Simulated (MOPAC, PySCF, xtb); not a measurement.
Constitutional and geometric isomers with formula CH5BN2. Isolated molecules, 0 K electronic values unless said otherwise. One relaxed conformer stands for each flexible species; it need not be the lowest. Strings in code marks are SMILES.

Quantity: electronic energy of isomers of CH5BN2 relative to `C=NBN` (C–N–B–N torsion -91°, N–B–N–H torsion -173°), in kcal/mol. Semi-empirical values (MOPAC) are differences of heats of formation.

Level 1: B3LYP/3-21G // B3LYP-D3(BJ)/def2-TZVP (PySCF)
Level 2: PBE/6-31G* // B3LYP-D3(BJ)/def2-TZVP (PySCF)
Level 3: AM1 // B3LYP-D3(BJ)/def2-TZVP (MOPAC)
Level 4: GFN2-xTB (xtb)

| species | level 2 | level 3 | level 4 |
|---|---|---|---|
| `N=BCN` (N–B–C–N torsion 0°, B–C–N–H torsion -58°) | 25.2 | 15.6 | 18.3 |
| `[H]/N=C\BN` (N–C–B–N torsion -180°, C–B–N–H torsion 0°) | 14.7 | 8.82 | 20.2 |
| `B=NCN` (B–N–C–N torsion -12°, N–C–N–H torsion -177°) | 30.4 | 35.1 | 7.10 |
| `[H]/N=C/NB` (H–B–N–C torsion 0°, B–N–C–N torsion 0°) | 18.1 | 29.3 | 4.48 |
| `[H]/N=B/NC` (C–N–B–N torsion 81°) | 8.87 | 10.1 | -1.76 |

### Question
What does level 1 give for each, and how far do the other levels lie from it on average?

### Answer

- `N=BCN` (N–B–C–N torsion 0°, B–C–N–H torsion -58°): 25.3
- `[H]/N=C\BN` (N–C–B–N torsion -180°, C–B–N–H torsion 0°): 19.0
- `B=NCN` (B–N–C–N torsion -12°, N–C–N–H torsion -177°): 35.5
- `[H]/N=C/NB` (H–B–N–C torsion 0°, B–N–C–N torsion 0°): 25.7
- `[H]/N=B/NC` (C–N–B–N torsion 81°): 4.10
Mean absolute difference from level 1, which has limits of its own, over these rows (drawn at random from the members that have all these levels): level 2 4.37 kcal/mol, level 3 5.94 kcal/mol, level 4 12.7 kcal/mol.
